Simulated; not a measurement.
AlCl2(CN) (AlCNCl₂). The state is a singlet with charge 0. Geometry r2SCAN-D4/def2-SVP, basis def2-TZVP.

```xyz
5

Al   -0.068   -0.427   -0.413
Cl   -1.531   -1.874   -0.134
Cl    1.166   -0.417   -2.083
C     0.150    0.942    0.912
N     0.283    1.775    1.717
```

```tsv
run	HOMO (eV)	LUMO (eV)
A	-8.62	-3.47
B	-12.13	-0.54
C	-9.57	-2.58
D	-8.45	-3.18
E	-12.72	-0.26
F	-9.87	-2.38
```

LC-ωPBE has ω = 0.4 bohr⁻¹. B3LYP takes the VWN-RPA correlation.

Problem. The runs used B3LYP, LC-ωPBE, LDA (SPW92), PBE, PBE0, ωB97M-V. Estimate which is which.

Solution. A LDA (SPW92) (0 % exact exchange); B ωB97M-V (range-separated); C B3LYP (20 % exact exchange); D PBE (0 % exact exchange); E LC-ωPBE (range-separated); F PBE0 (25 % exact exchange). Exact exchange lowers occupied and raises empty levels; among semilocal functionals meta-GGAs tend to open the gap a little, and such runs are hard to tell apart. The gap grows from 5.15 eV (LDA (SPW92)) to 12.47 eV (LC-ωPBE).

Timing: 6 timed runs behind this (inputs of 5 atoms) took 0.75 to 6 s of wall time each (median 1.7 s), on 4 threads of Arm Neoverse V1. The hosts were shared, so the times are rough. The program was a development build.
